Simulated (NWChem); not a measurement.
System: GaH$_{3}$OF$_{2}$; SMILES of its parts O.[F][GaH][F]

NWChem input:

```
start job
memory heap 200 mb stack 900 mb global 1100 mb
geometry units angstroms noautoz
  Ga    -0.290103     0.000404    -0.336989
  H     -0.776962     0.001204    -1.810758
  F     -0.309166    -1.460693     0.678779
  F     -0.304354     1.461563     0.678770
  O      1.821578    -0.003104    -0.097613
  H      1.861230    -0.782432     0.492736
  H      1.863845     0.776031     0.492735
end
basis spherical
  * library 6-31g*
end
dft
  xc n12
  iterations 150
  mulliken
end
task dft energy
```

Excerpt of the output:

```
             Northwest Computational Chemistry Package (NWChem) 7.3.0
             --------------------------------------------------------

 CS  symmetry detected

                             Geometry "geometry" -> ""
                             -------------------------

 Output coordinates in angstroms (scale by  1.889725989 to convert to a.u.)

  No.       Tag          Charge          X              Y              Z
 ---- ---------------- ---------- -------------- -------------- --------------
    1 Ga                  31.0000    -0.33389373    -0.34594140     0.00000000
    2 H                    1.0000    -0.79355940    -1.82841732     0.00000000
    3 F                    9.0000    -0.36923403     0.66934379    -1.46112997
    4 F                    9.0000    -0.36923403     0.66934379     1.46112997
    5 O                    8.0000     1.77302924    -0.06775916     0.00000000
    6 H                    1.0000     1.80312180     0.52324293    -0.77923259
    7 H                    1.0000     1.80312180     0.52324293     0.77923259

 Effective nuclear repulsion energy (a.u.)     315.7836359821

      Symmetry information
      --------------------

 Group name             Cs
 Group number              2
 Group order               2
 No. of unique centers     5

                                 NWChem DFT Module
                                 -----------------

 Summary of "ao basis" -> "ao basis" (spherical)
 ------------------------------------------------------------------------------
       Tag                 Description            Shells   Functions and Types
 ---------------- ------------------------------  ------  ---------------------
 Ga                          6-31g*                 12       32   5s4p3d
 H                           6-31g*                  2        2   2s
 F                           6-31g*                  6       14   3s2p1d
 O                           6-31g*                  6       14   3s2p1d

      Symmetry analysis of basis
      --------------------------

        a'         50
        a"         30

            General Information
            -------------------
          SCF calculation type: DFT
          Wavefunction type:  closed shell.
          No. of atoms     :     7
          No. of electrons :    60
           Alpha electrons :    30
            Beta electrons :    30
          Charge           :     0
          Spin multiplicity:     1
          Use of symmetry is: on ; symmetry adaption is: on
          Maximum number of iterations: 150
          AO basis - number of functions:    80
                     number of shells:    36
          Convergence on energy requested:  1.00D-06
          Convergence on density requested:  1.00D-05
          Convergence on gradient requested:  5.00D-04

              XC Information
              --------------
                          N12 Method XC Functional
                           N12 Exchange Functional  1.000
                         N12 Correlation Potential  1.000

             Grid Information
             ----------------
          Grid used for XC integration:  medium
          Radial quadrature: Mura-Knowles
          Angular quadrature: Lebedev.
          Tag              B.-S. Rad. Rad. Pts. Rad. Cut. Ang. Pts.
          ---              ---------- --------- --------- ---------
          Ga                  1.30      112           8.0       590
          H                   0.35       45          10.0       434
          F                   0.50       49           8.0       434
          O                   0.60       49           8.0       434
          Grid pruning is: on
          Number of quadrature shells:   300
          Spatial weights used:  Erf1

      Superposition of Atomic Density Guess
      -------------------------------------

 Sum of atomic energies:       -2197.93911221

      Non-variational initial energy
      ------------------------------

 Total energy =   -2198.290936
 1-e energy   =   -3696.501725
 2-e energy   =    1182.427153
 HOMO         =      -0.445808
 LUMO         =       0.007649

      Symmetry analysis of molecular orbitals - initial
      -------------------------------------------------

  Numbering of irreducible representations:

     1 a'          2 a"

  Orbital symmetries:

     1 a'          2 a'          3 a'          4 a"          5 a'
     6 a'          7 a"          8 a'          9 a'         10 a'
    11 a"         12 a'         13 a'         14 a"         15 a'
    16 a'         17 a"         18 a'         19 a"         20 a'
    21 a'         22 a"         23 a"         24 a'         25 a'
    26 a"         27 a"         28 a'         29 a'         30 a'
    31 a'         32 a'         33 a"         34 a'         35 a'
    36 a"         37 a'         38 a'         39 a"         40 a'

     ---------------------------------------------
      Total Density - Mulliken Population Analysis
     ---------------------------------------------

    Atom       Charge   Shell Charges
 -----------   ------   -------------------------------------------------------
    1 Ga  31    29.74   2.00  2.00  6.00  2.00  5.99  0.88  0.62  0.11  0.06  6.87  2.97  0.25
    2 H    1     0.93   0.41  0.52
    3 F    9     9.76   2.00  0.96  3.52  1.02  2.26  0.01
    4 F    9     9.76   2.00  0.96  3.52  1.02  2.26  0.01
    5 O    8     8.94   2.00  0.91  3.03  0.93  2.05  0.02
    6 H    1     0.44   0.34  0.10
    7 H    1     0.44   0.34  0.10

   convergence    iter        energy       DeltaE   RMS-Dens  Diis-err
 ---------------- ----- ----------------- --------- --------- ---------
 d= 0,ls=0.0,diis     1  -2202.0972217335 -2.52D+03  2.95D-02  1.21D+00
 d= 0,ls=0.0,diis     2  -2201.7933897237  3.04D-01  1.87D-02  4.82D+00
 d= 0,ls=0.0,diis     3  -2202.2151488338 -4.22D-01  2.63D-03  1.16D-01
 d= 0,ls=0.0,diis     4  -2202.2217137234 -6.56D-03  1.27D-03  3.88D-02
 d= 0,ls=0.0,diis     5  -2202.2246808325 -2.97D-03  3.55D-04  2.15D-03
  Resetting Diis
 d= 0,ls=0.0,diis     6  -2202.2248905891 -2.10D-04  5.54D-05  1.32D-04
 d= 0,ls=0.0,diis     7  -2202.2248978699 -7.28D-06  4.22D-05  5.69D-06
 d= 0,ls=0.0,diis     8  -2202.2248969358  9.34D-07  2.87D-05  1.66D-05
 d= 0,ls=0.0,diis     9  -2202.2248983470 -1.41D-06  4.39D-06  4.05D-07
 d= 0,ls=0.0,diis    10  -2202.2248983741 -2.71D-08  1.27D-06  3.65D-08

         Total DFT energy =    -2202.224898374098
      One electron energy =    -3702.170598247624
           Coulomb energy =     1291.109112593595
    Exchange-Corr. energy =     -106.947048702151
 Nuclear repulsion energy =      315.783635982082

 Numeric. integr. density =       60.000015340349

                  Occupations of the irreducible representations
                  ----------------------------------------------

                     irrep           alpha         beta
                     --------     --------     --------
                     a'               20.0         20.0
                     a"               10.0         10.0

                       DFT Final Molecular Orbital Analysis
                       ------------------------------------

 Vector   28  Occ=2.000000D+00  E=-2.970671D-01  Symmetry=a"
              MO Center= -3.5D-01,  6.4D-01, -3.4D-13, r^2= 2.6D+00
   Bfn.  Coefficient  Atom+Function         Bfn.  Coefficient  Atom+Function
  ----- ------------  ---------------      ----- ------------  ---------------
    37      0.467926  3 F  px                51     -0.467926  4 F  px
    41      0.317595  3 F  px                55     -0.317595  4 F  px
    78      0.076043  6 H  s                 80     -0.076043  7 H  s
    67      0.073412  5 O  pz                21     -0.071998  1 Ga d  1
    71      0.069998  5 O  pz                31      0.053723  1 Ga d  1

 Vector   29  Occ=2.000000D+00  E=-2.903059D-01  Symmetry=a"
              MO Center= -3.7D-01,  6.3D-01,  2.6D-14, r^2= 2.6D+00
   Bfn.  Coefficient  Atom+Function         Bfn.  Coefficient  Atom+Function
  ----- ------------  ---------------      ----- ------------  ---------------
    39      0.364616  3 F  pz                53      0.364616  4 F  pz
    38      0.302745  3 F  py                52     -0.302745  4 F  py
    43      0.243599  3 F  pz                57      0.243599  4 F  pz
    42      0.211243  3 F  py                56     -0.211243  4 F  py
    17      0.086405  1 Ga pz                19      0.068513  1 Ga d -1

 Vector   30  Occ=2.000000D+00  E=-2.829592D-01  Symmetry=a'
              MO Center= -4.1D-01, -6.3D-02, -1.1D-13, r^2= 3.3D+00
   Bfn.  Coefficient  Atom+Function         Bfn.  Coefficient  Atom+Function
  ----- ------------  ---------------      ----- ------------  ---------------
    38      0.363689  3 F  py                52      0.363689  4 F  py
    34      0.243808  2 H  s                 42      0.237979  3 F  py
    56      0.237979  4 F  py                33      0.196780  2 H  s
    12     -0.167277  1 Ga py                37      0.128778  3 F  px
    51      0.128778  4 F  px                10     -0.116208  1 Ga s

 Vector   31  Occ=0.000000D+00  E=-3.384756D-02  Symmetry=a'
              MO Center=  6.7D-01,  1.5D-01, -5.4D-12, r^2= 4.9D+00
   Bfn.  Coefficient  Atom+Function         Bfn.  Coefficient  Atom+Function
  ----- ------------  ---------------      ----- ------------  ---------------
    68     -0.649979  5 O  s                 14      0.610653  1 Ga s
    34     -0.395418  2 H  s                 10     -0.364507  1 Ga s
    78      0.323202  6 H  s                 80      0.323202  7 H  s
    15      0.305993  1 Ga px                16      0.289427  1 Ga py
    40     -0.224428  3 F  s                 54     -0.224428  4 F  s

 Vector   32  Occ=0.000000D+00  E=-1.673963D-02  Symmetry=a'
              MO Center= -7.9D-01, -2.9D-01,  3.4D-14, r^2= 4.8D+00
   Bfn.  Coefficient  Atom+Function         Bfn.  Coefficient  Atom+Function
  ----- ------------  ---------------      ----- ------------  ---------------
    15      0.613260  1 Ga px                10      0.406861  1 Ga s
    11      0.406544  1 Ga px                68     -0.302280  5 O  s
    34      0.255103  2 H  s                 16     -0.217134  1 Ga py
    37     -0.146457  3 F  px                51     -0.146457  4 F  px
     7     -0.132114  1 Ga px                40      0.127307  3 F  s

 Vector   33  Occ=0.000000D+00  E= 1.679124D-02  Symmetry=a"
              MO Center= -2.9D-01, -5.6D-01,  1.1D-12, r^2= 6.8D+00
   Bfn.  Coefficient  Atom+Function         Bfn.  Coefficient  Atom+Function
  ----- ------------  ---------------      ----- ------------  ---------------
    17      0.943569  1 Ga pz                40      0.241304  3 F  s
    54     -0.241304  4 F  s                 13      0.202991  1 Ga pz
    67     -0.140370  5 O  pz                29     -0.133334  1 Ga d -1
    71     -0.121811  5 O  pz                38     -0.112420  3 F  py
    52      0.112420  4 F  py                 9     -0.096534  1 Ga pz

     ---------------------------------------------
      Total Density - Mulliken Population Analysis
     ---------------------------------------------

    Atom       Charge   Shell Charges
 -----------   ------   -------------------------------------------------------
    1 Ga  31    30.50   2.00  2.00  6.00  2.00  6.00  1.05  1.13  0.01  0.12  6.94  2.83  0.44
    2 H    1     0.90   0.48  0.42
    3 F    9     9.41   2.00  0.93  3.38  1.03  2.06  0.01
    4 F    9     9.41   2.00  0.93  3.38  1.03  2.06  0.01
    5 O    8     8.69   2.00  0.91  3.01  0.97  1.77  0.02
    6 H    1     0.55   0.45  0.09
    7 H    1     0.55   0.45  0.09

     -------------------------------------------
      Total Density - Lowdin Population Analysis
     -------------------------------------------

    Atom       Charge   Shell Charges
 -----------   ------   -------------------------------------------------------
    1 Ga  31    30.82   2.00  2.00  6.00  1.97  5.91  0.72  1.14  0.25  0.31  6.74  2.98  0.81
    2 H    1     0.96   0.45  0.52
    3 F    9     9.26   1.99  0.92  3.24  0.85  2.24  0.01
    4 F    9     9.26   1.99  0.92  3.24  0.85  2.24  0.01
    5 O    8     8.41   1.99  0.88  2.84  0.71  1.95  0.04
    6 H    1     0.64   0.42  0.22
    7 H    1     0.64   0.42  0.22

     Multipole analysis of the density
     ---------------------------------

     L   x y z        total         alpha         beta         nuclear
     -   - - -        -----         -----         ----         -------
     0   0 0 0     -0.000000    -30.000000    -30.000000     60.000000

     1   1 0 0      0.983842      0.491921      0.491921      0.000000
     1   0 1 0     -0.159242     -0.079621     -0.079621      0.000000
     1   0 0 1     -0.000000     -0.000000     -0.000000      0.000000

     2   2 0 0    -20.222408    -78.303066    -78.303066    136.383724
     2   1 1 0      3.427228     -0.980618     -0.980618      5.388465
     2   1 0 1      0.000000      0.000000      0.000000      0.000000
     2   0 2 0    -24.043621    -40.057746    -40.057746     56.071872
     2   0 1 1     -0.000000     -0.000000     -0.000000      0.000000
     2   0 0 2    -26.889594    -84.227972    -84.227972    141.566350
```

Level: N12/6-31G* (spherical d). The geometry was optimised at B3LYP/6-31G* (spherical d).
